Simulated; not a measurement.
Two members of one family (Series AuX(CO)), computed with an electronic-structure code in the gas phase; def2 core potentials for Au, I, no spin–orbit coupling. The two geometries come from different levels. Binding counts from free atoms in the multiplicity of their measured ground term, without zero-point energy. Names give formal oxidation states. A dash marks a value that wasn't run or was left out as unsound. The structures are stationary points that may keep the symmetry of their start. Remarks come from the PBE and PBE0 runs and from stability tests at other levels; not every state was tested. HOMO above LUMO (over both spins in singlets and doublets, within one spin in higher multiplets; at PBE or PBE0), or a gap under 0.15 eV within one spin, warns that the state may not be the lowest or that an electron is smeared out.

First: Au(CO)H (singlet, charge 0, PBE0-D4/def2-TZVP geometry).

```xyz
4

Au    0.117    0.266   -0.812
C    -0.150   -0.339    1.039
O    -0.303   -0.685    2.098
H     0.336    0.758   -2.325
```

```csv
level,HOMO (eV),LUMO (eV),gap (eV),vertical IE (eV),vertical triplet (eV),binding per atom (eV)
PBE-D4/def2-TZVP,-6.79,-3.04,3.76,10.18,4.39,4.09
B97M-V/def2-TZVP,-6.78,-2.80,3.98,–,–,3.86
PBE0-D4/def2-TZVP,-7.78,-2.08,5.70,10.06,4.31,3.86
HSE06-D4/def2-TZVP,-7.38,-2.46,4.92,–,–,3.87
BHLYP-D4/def2-TZVP,-8.69,-1.13,7.56,–,–,3.57
```

Metal–donor distances: 1 × C 1.97 Å, 1 × H 1.61 Å.

Second: Au(CO)I (singlet, charge 0, PBE0-D4/def2-SVP geometry).

| atom | x (Å) | y (Å) | z (Å) |
| --- | --- | --- | --- |
| Au1 | -0.3160 | -0.3553 | -0.3789 |
| C2 | 0.6840 | 0.7707 | 0.8218 |
| O3 | 1.2717 | 1.4332 | 1.5270 |
| I4 | -1.6396 | -1.8486 | -1.9699 |

Task: What does the change do? Estimate second minus first.

Result: 
```
             level  Δ HOMO (eV)  Δ LUMO (eV)  Δ gap (eV)  Δ vertical IE (eV)  Δ vertical triplet (eV)  Δ binding per atom (eV)
  PBE-D4/def2-TZVP         0.55        -0.22       -0.77               -0.93                    -0.28                     0.02
  B97M-V/def2-TZVP         0.40        -0.25       -0.65                   –                        –                    -0.04
 PBE0-D4/def2-TZVP         0.60        -0.34       -0.93               -0.85                    -0.12                     0.01
HSE06-D4/def2-TZVP         0.58        -0.33       -0.91                   –                        –                     0.01
BHLYP-D4/def2-TZVP         0.70        -0.36       -1.06                   –                        –                    -0.05
```

Metal–donor distances: 1 × C 1.93 Å, 1 × I 2.55 Å. Remarks: gap within one spin near zero at PBE or PBE0 (+1 doublet).

Timing: 21 timed runs behind this (inputs of 4 atoms) took 0.65 to 35 s of wall time each (median 4.1 s), on 2 to 4 threads of Arm Neoverse V2 or Intel Xeon Platinum 8375C. For example: PBE-D4/def2-TZVP single point (6 runs), 0.65 to 21 s each on 2 to 4 threads; BHLYP-D4/def2-TZVP single point (3 runs), 0.7 to 29 s each on 2 to 4 threads; B97M-V/def2-TZVP single point (2 runs), 2 to 7.5 s each on 2 to 4 threads; PBE0-D4/def2-TZVP relaxation, 7 s on 4 threads; PBE0-D4/def2-TZVP single point (6 runs), 0.65 to 35 s each on 2 to 4 threads; PBE0-D4/def2-SVP relaxation, 19 s on 2 threads. Launch command of the longest: `dft run in.yaml --threads 2 --pin off --events-out ev --progress --plain --max-ram 4352MiB`. The times give a sense of scale, and aren't a controlled comparison. The hosts were shared, and the program was a development build.
